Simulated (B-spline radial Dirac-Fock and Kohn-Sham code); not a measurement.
**The L2-M45M45 Auger spectrum of U⁵⁺**

System: U⁵⁺, 1s2 2s2 2p6 3s2 3p6 3d10 4s2 4p6 4d10 4f14 5s2 5p6 5d10 5f1 6s2 6p6.

Model: multi-electron Dirac-Fock with separately optimised hole states, Breit and Lamb-shift corrections added in first order. Program: a radial atomic solver. The two-hole levels come from diagonalising the Coulomb interaction among the jj configurations; intensities are independent-particle Coulomb rates. Kinetic energies are from the vacuum level. Correlation and solid-state effects are left out. Open outer shells are spectators and are not coupled to the holes.

```tsv
kinetic energy (eV)	J	leading jj holes (weight)	leading LS term (weight)	intensity (%)
13287.2	0	M4M4 (1.00)	³P0 (0.55)	1.9
13317.6	2	M4M4 (1.00)	³F2 (0.64)	17.5
13482.4	4	M4M5 (1.00)	¹G4 (0.84)	67.6
13483.5	1	M4M5 (1.00)	³P1 (1.00)	1.0
13489.3	2	M4M5 (1.00)	³P2 (0.51)	1.3
13501.7	3	M4M5 (1.00)	³F3 (1.00)	8.3
13638.5	0	M5M5 (1.00)	¹S0 (0.55)	0.2
13664.4	2	M5M5 (1.00)	¹D2 (0.49)	1.6
13675.3	4	M5M5 (1.00)	³F4 (0.84)	0.6
```

The strongest line, by its leading LS label ¹G4, lies at 13482.4 eV. The mean weight of the leading component is 1.00 in jj and 0.71 in LS coupling, so jj labels describe these levels better.

Values without a named source are computed, but for edge energies of neutral atoms, which are taken from tables.
